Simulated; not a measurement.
Cost and result for the atomization energy of CH₆BClSi, SMILES `B[SiH](C)Cl` (10 atoms, 9 bonds).

```xyz
10

B     0.2369   -0.2821   -1.8229
Si   -0.2527    0.5695   -0.0808
C    -0.1906   -0.4784    1.4559
Cl    1.3597    1.8974   -0.0730
H    -0.1329    0.1757   -2.8626
H     1.0171   -1.1882   -1.8496
H    -1.4877    1.3974   -0.0802
H     0.7416   -1.0450    1.5005
H    -0.2671    0.1407    2.3524
H    -1.0243   -1.1870    1.4604
```

Total charge 0; spin multiplicity 1. All single points use the PBE0-D4/def2-TZVP geometry. Program: an electronic-structure code. All runs use 2 threads of an Arm Neoverse V2 on a shared host. Times are those of one run each, without the atoms' runs, and a repeat can differ threefold. Electronic energies, without spin–orbit coupling; frozen cores. CCSD(T)/CBS adds CCSD(T) − MP2 in def2-TZVPP to the MP2 limit, and its time is that of the two runs behind it. T1 = 0.010. HSE06 is the plane-wave form, built on full-range PBE exchange.

CCSD(T)/CBS is a level of theory with its own doubt, some kJ/mol a heavy atom from the limit and from the frozen cores, so smaller differences don't rank the functionals.

```json
{"level": "LDA (SPW92)/def2-TZVPP", "functions": "230", "wall time": "1.7 s"}
{"level": "PBE-D4/def2-TZVPP (with forces)", "functions": "230", "wall time": "3.5 s"}
{"level": "CCSD(T)/def2-SVP", "functions": "94", "wall time": "3.7 s"}
{"level": "PBE0-D4/def2-TZVPP", "functions": "230", "wall time": "4.1 s"}
{"level": "BHLYP-D4/def2-TZVPP", "functions": "230", "wall time": "4.3 s"}
{"level": "HSE06-D4/def2-TZVPP", "functions": "230", "wall time": "4.5 s"}
{"level": "CAM-B3LYP-D4/def2-TZVPP", "functions": "230", "wall time": "4.7 s"}
{"level": "r2SCANh-D4/def2-TZVPP", "functions": "230", "wall time": "7.5 s"}
{"level": "B2PLYP/def2-TZVPP", "functions": "230", "wall time": "7.5 s"}
{"level": "PBE-QIDH/def2-TZVPP", "functions": "230", "wall time": "7.5 s"}
{"level": "MP2/def2-QZVPP", "functions": "434", "wall time": "27 s"}
{"level": "CCSD(T)/def2-TZVPP", "functions": "230", "wall time": "110 s"}
{"level": "CCSD(T)/CBS(def2)", "functions": "–", "wall time": "2.3 min"}
```

Task: What atomization energy does each give, and how far from CCSD(T)/CBS? (Estimate.)

Result: the program gave:
| level | atomization (kcal/mol) | difference from CCSD(T)/CBS | per bond |
| --- | --- | --- | --- |
| LDA (SPW92)/def2-TZVPP | 901.7 | 93.4 | 10.4 |
| PBE-D4/def2-TZVPP (with forces) | 814.3 | 6.0 | 0.7 |
| CCSD(T)/def2-SVP | 763.7 | -44.6 | -5.0 |
| PBE0-D4/def2-TZVPP | 810.5 | 2.2 | 0.2 |
| BHLYP-D4/def2-TZVPP | 799.4 | -8.9 | -1.0 |
| HSE06-D4/def2-TZVPP | 810.9 | 2.6 | 0.3 |
| CAM-B3LYP-D4/def2-TZVPP | 812.1 | 3.8 | 0.4 |
| r2SCANh-D4/def2-TZVPP | 811.7 | 3.4 | 0.4 |
| B2PLYP/def2-TZVPP | 800.5 | -7.8 | -0.9 |
| PBE-QIDH/def2-TZVPP | 807.4 | -0.9 | -0.1 |
| MP2/def2-QZVPP | 806.9 | -1.4 | -0.2 |
| CCSD(T)/def2-TZVPP | 789.5 | -18.8 | -2.1 |
| CCSD(T)/CBS(def2) | 808.3 | 0.0 | 0.0 |

Leaving LDA and LC-ωPBE aside and taking each functional with its dispersion term where it has one, the values, not all of them listed here, spread over 17.2 kcal/mol, from BHLYP-D4 to B97M-V. LDA lies +92.2 kcal/mol from PBE without D4, its usual overbinding. From PBE to PBE0 (25 % exact exchange), in def2-TZVPP and without D4, the atomization energy moves by −3.1 kcal/mol: exact exchange takes away binding that semilocal exchange gives to molecules. The D4 term adds +8.0 kcal/mol with B3LYP and +4.2 kcal/mol with PBE0; it sums over pairs of atoms, weighted by their polarisabilities, and B3LYP, whose exchange is more repulsive, gets the larger term.

B3LYP here is the variant with VWN-RPA as its local correlation; programs differ in this.
